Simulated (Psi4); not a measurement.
CH5F2NSi (SMILES C[Si](N)(F)F), singlet, at a GFN2-xTB geometry.

Here is a job for Psi4.
```
memory 2 GB

molecule mol {
0 1
  C     1.617212    0.646632   -0.689872
  Si   -0.016353    0.006959    0.003521
  N    -1.355697    1.049339    0.187977
  F     0.237552   -0.643975    1.444477
  F    -0.529163   -1.217356   -0.892450
  H     1.495513    1.055882   -1.688822
  H     2.038606    1.428664   -0.064479
  H     2.352201   -0.151369   -0.752547
  H    -1.872096    1.364960   -0.614230
  H    -1.374187    1.731254    0.925939
}

set basis cc-pvdz
set reference rhf
set freeze_core true

energy('fno-ccsd(t)')
print_variables()
```

What does this run give for the MP2 correlation energy, coupled-cluster correlation energy (without the perturbative part)?


```json
{
 "MP2 correlation energy": "-0.7807 Eh",
 "coupled-cluster correlation energy (without the perturbative part)": "-0.8157 Eh"
}
```

Roughly what does it cost on one core?

about 100 core-seconds (a rough figure).
